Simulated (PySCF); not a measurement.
Can point charges reproduce the dipole moment of `FCC(C)(COC=O)C`?

Coordinates (GFN2-xTB, Å) and charges (e) from the PBE0/pcSseg-1 density (PySCF):

```tsv
atom	x	y	z	Mulliken	IAO	Hirshfeld	ESP-fitted
C1	-0.501	-0.999	0.992	-0.1643	-0.4241	-0.1210	-0.6101
C2	-0.539	0.154	-0.011	-0.6912	+0.0280	+0.0102	+0.3421
C3	-1.729	-0.004	-0.960	-0.1534	-0.4231	-0.1184	-0.6367
C4	-0.661	1.476	0.757	+0.2996	+0.0377	+0.0200	+0.0440
F5	-0.750	2.537	-0.111	-0.3399	-0.3317	-0.1093	-0.2387
C6	0.751	0.183	-0.850	+0.1701	-0.0791	+0.0036	+0.1557
O7	1.914	0.283	-0.024	-0.4523	-0.3365	-0.0860	-0.4082
C8	2.706	-0.769	0.050	+0.4257	+0.4010	+0.1792	+0.5756
O9	2.572	-1.820	-0.503	-0.4104	-0.4516	-0.2515	-0.5082
H10	-0.346	-1.943	0.474	+0.1299	+0.1527	+0.0450	+0.1913
H11	-1.439	-1.055	1.540	+0.1166	+0.1408	+0.0430	+0.1520
H12	0.306	-0.864	1.709	+0.1203	+0.1387	+0.0345	+0.1473
H13	-2.657	-0.032	-0.395	+0.1147	+0.1424	+0.0444	+0.1880
H14	-1.642	-0.927	-1.528	+0.1158	+0.1420	+0.0446	+0.1583
H15	-1.774	0.830	-1.655	+0.1266	+0.1498	+0.0391	+0.1540
H16	0.222	1.650	1.379	+0.1115	+0.1419	+0.0374	+0.0590
H17	-1.567	1.494	1.370	+0.1015	+0.1341	+0.0429	+0.0781
H18	0.828	-0.724	-1.457	+0.1403	+0.1523	+0.0383	+0.0661
H19	0.751	1.064	-1.496	+0.1372	+0.1589	+0.0442	+0.0591
H20	3.549	-0.524	0.719	+0.1018	+0.1258	+0.0597	+0.0315
```

Question: Compute μ = Σ q r for each scheme (1 e·Å = 4.803 D) and compare with the dipole of the full density.

Answer: The full density gives (-1.01, 0.25, 1.21) D, 1.60 D in size; dipole vectors point from the negative to the positive end.

| scheme | μx | μy | μz | size (D) | share of the full size (%) | angle to the full dipole (°) |
| --- | --- | --- | --- | --- | --- | --- |
| Mulliken | -1.51 | -0.95 | 1.55 | 2.36 | 148 | 33 |
| IAO | -0.98 | -0.49 | 1.87 | 2.16 | 135 | 25 |
| Hirshfeld | -0.50 | 0.54 | 0.88 | 1.15 | 72 | 21 |
| ESP-fitted | -1.02 | 0.23 | 1.23 | 1.61 | 101 | 1 |

Question: Which set comes closest?

Answer: Length of the difference vector: ESP-fitted 0.02 D, Hirshfeld 0.67 D, IAO 0.98 D, Mulliken 1.34 D. Closest: ESP-fitted. ESP charges are fitted to the potential around the molecule, whose slowest-falling term is the dipole's. 

Question: What is left for the Hirshfeld atoms' own dipoles?

Answer: The shares of the density sum to the whole, so what Σ q r misses lies in dipoles about the nuclei. The atomic dipoles sum to (-1.01, 0.25, 1.21) − (-0.50, 0.54, 0.88) = (-0.51, -0.29, 0.33) D, 0.67 D in size.

Question: With the origin at the mean of the coordinates, (0.000, 0.001, 0.000) Å, which are the largest single terms, by size, of the ESP-fitted dipole along the direction of the full one?

Answer: O9 +5.58, C8 -4.95, C1 -2.68, O7 +2.32, H11 +1.40 D; all 20 atoms together +1.61 D. The single terms depend on the origin, their sum doesn't.

Question: Give the size of the full dipole in other units.

Answer: 1.60 D = 0.628 au = 0.333 e·Å = 5.33 × 10⁻³⁰ C·m.

Isolated species at its GFN2-xTB geometry (one conformer only).

These values come from a run that also computed NMR shieldings. Hardware: one thread of an x86-64 server, shared host. Cost: 29 s of wall time.

Shape of the structure used: `[CH3:1][C:2]([CH3:3])([CH2:4][F:5])[CH2:6][O:7][CH:8]=[O:9]`: C1–C2–C4–F5 -178°, C1–C2–C6–O7 -57°, C2–C6–O7–C8 110°, C6–O7–C8–O9 0°.
